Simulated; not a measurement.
All-electron atom: neutral roentgenium in [Rn] 5f14 6d10 7s1 (a chosen configuration; the ground configuration is not known).

Method: Dirac Kohn-Sham, PBE, spin-unpolarised, spherical densities, finite nucleus; Fermi nuclear charge, rms radius 6.05 fm (estimated from 0.836 A^(1/3) + 0.57 fm); computed with a radial shooting solver on a logarithmic mesh with Libxc functionals.

Energy parts (hartree):
part                        energy
total                  -46197.3917
kinetic                 65257.2974
electron-nucleus      -127313.3543
Hartree                 16549.0321
exchange-correlation     -690.3670

Orbitals (lengths in bohr, moments of r in powers of bohr; <r^-3> diverges for s and p1/2; r(90%) holds 90 % of the orbital's charge):
| orbital | occ. | eigenvalue (hartree) | <r> | <r^-3> | r(90%) |
|---|---|---|---|---|---|
| 1s1/2 | 2 | -6861.540 | 0.009997 | - | 0.0190 |
| 2s1/2 | 2 | -1387.463 | 0.04099 | - | 0.0662 |
| 2p1/2 | 2 | -1352.162 | 0.03187 | - | 0.0559 |
| 2p3/2 | 4 | -973.6840 | 0.04508 | 71560 | 0.0735 |
| 3s1/2 | 2 | -370.4166 | 0.1085 | - | 0.162 |
| 3p1/2 | 2 | -352.9378 | 0.1003 | - | 0.154 |
| 3p3/2 | 4 | -261.6650 | 0.1239 | 19360 | 0.186 |
| 3d3/2 | 4 | -233.9985 | 0.1056 | 3507 | 0.165 |
| 3d5/2 | 6 | -218.2159 | 0.1120 | 2352 | 0.173 |
| 4s1/2 | 2 | -104.9370 | 0.2330 | - | 0.334 |
| 4p1/2 | 2 | -96.36407 | 0.2284 | - | 0.332 |
| 4p3/2 | 4 | -70.47402 | 0.2715 | 5652 | 0.391 |
| 4d3/2 | 4 | -57.06468 | 0.2630 | 999.4 | 0.388 |
| 4d5/2 | 6 | -52.84035 | 0.2745 | 646.1 | 0.404 |
| 4f5/2 | 6 | -35.23169 | 0.2539 | 175.2 | 0.387 |
| 4f7/2 | 8 | -33.99427 | 0.2593 | 158.9 | 0.394 |
| 5s1/2 | 2 | -26.71470 | 0.4622 | - | 0.651 |
| 5p1/2 | 2 | -22.89909 | 0.4700 | - | 0.667 |
| 5p3/2 | 4 | -15.55853 | 0.5552 | 1594 | 0.786 |
| 5d3/2 | 4 | -9.98304 | 0.5888 | 253.5 | 0.849 |
| 5d5/2 | 6 | -8.93779 | 0.6146 | 160.3 | 0.886 |
| 6s1/2 | 2 | -4.58390 | 0.9544 | - | 1.34 |
| 6p1/2 | 2 | -3.23665 | 1.023 | - | 1.46 |
| 5f5/2 | 6 | -2.40765 | 0.7233 | 31.43 | 1.09 |
| 5f7/2 | 8 | -2.19366 | 0.7411 | 27.94 | 1.12 |
| 6p3/2 | 4 | -1.76970 | 1.266 | 293.5 | 1.82 |
| 7s1/2 | 1 | -0.30836 | 2.577 | - | 3.81 |
| 6d3/2 | 4 | -0.30021 | 1.761 | 25.98 | 2.70 |
| 6d5/2 | 6 | -0.20012 | 1.944 | 14.49 | 3.03 |

The highest occupied level is 6d5/2 at -5.446 eV. Summed over all electrons, <r^2> = 78.87 bohr^2, which gives a Langevin (diamagnetic) susceptibility term of -62.5 x 10^-6 cm^3/mol. The electron density at the nucleus is 3.199e+07 e/bohr^3. The density falls to 0.001 e/bohr^3 at r = 4.37 bohr.

Timing: the calculation behind this took 0.21 s (wall time) on one thread (processor not recorded).
